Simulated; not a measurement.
Species: Rf3+. Configuration: [Rn] 5f14 7s1.

Calculated with a radial shooting solver on a logarithmic mesh with Libxc functionals: Dirac Kohn-Sham, LDA (Slater exchange, Perdew-Wang correlation), spin-unpolarised, spherical densities, point nucleus.

Energy parts (hartree):
part                        energy
total                  -38758.4379
kinetic                 51990.3151
electron-nucleus      -104210.1243
Hartree                 14048.3591
exchange-correlation     -586.9879

Orbitals (lengths in bohr, moments of r in powers of bohr; r(max) is where P^2 peaks; r(90%) holds 90 % of the orbital's charge):
orbital  occ.  eigenvalue (hartree)  r(90%)    r(max)       <r^4>
1s1/2       2             -5795.358  0.0211  0.006313   9.774e-08
2s1/2       2             -1137.831  0.0739   0.03965  0.00001237
2p1/2       2             -1100.571  0.0632   0.02711   6.787e-06
2p3/2       4             -835.8719  0.0792   0.03778  0.00001647
3s1/2       2             -298.7019   0.180    0.1131   0.0004418
3p1/2       2             -281.9505   0.172    0.1038   0.0003663
3p3/2       4             -219.0214   0.202    0.1247   0.0006955
3d3/2       4             -194.1764   0.179   0.09486   0.0004258
3d5/2       6             -182.5164   0.187    0.1002   0.0005054
4s1/2       2             -82.10998   0.374    0.2506    0.008492
4p1/2       2             -74.34446   0.374    0.2456    0.008397
4p3/2       4             -56.95298   0.430    0.2848     0.01474
4d3/2       4             -45.16413   0.429    0.2709     0.01442
4d5/2       6             -42.16492   0.445    0.2815     0.01664
4f5/2       6             -26.61850   0.433    0.2328     0.01472
4f7/2       8             -25.76607   0.440    0.2373     0.01574
5s1/2       2             -20.26669   0.739    0.5052      0.1324
5p1/2       2             -16.99573   0.765    0.5139      0.1507
5p3/2       4             -12.30598   0.884    0.5905      0.2692
5d3/2       4              -7.64347   0.976    0.6196      0.3957
5d5/2       6              -6.96161    1.02    0.6430      0.4667
5f5/2       6              -1.74046    1.45    0.7358       2.006
5f7/2       8              -1.62983    1.49    0.7516       2.304
6s1/2       2              -3.88991    1.61     1.046       2.992
6p1/2       2              -2.87294    1.80     1.123       4.534
6p3/2       4              -2.09746    2.17     1.337       9.582
7s1/2       1              -1.04438    3.79     2.459       90.01

The highest occupied level is 7s1/2 at -28.419 eV. Summed over all electrons, <r^2> = 51.20 bohr^2, which gives a Langevin (diamagnetic) susceptibility term of -40.5 x 10^-6 cm^3/mol. For comparison, the ionisation energy in NIST's Atomic Spectra Database is 31.87 eV (theoretical). In exact Kohn-Sham theory the highest level is minus the ionisation energy, but local and semilocal functionals leave it too shallow, through self-interaction and a potential that decays too fast; potentials with the right tail come closer. The density falls to 0.001 e/bohr^3 at r = 3.79 bohr.

Beside tabulated values, note that spin-unpolarised runs miss the spin-polarisation part of the exchange energy of open shells.

Cost: the run behind this needed 0.24 s (wall time) on one thread (processor not recorded).
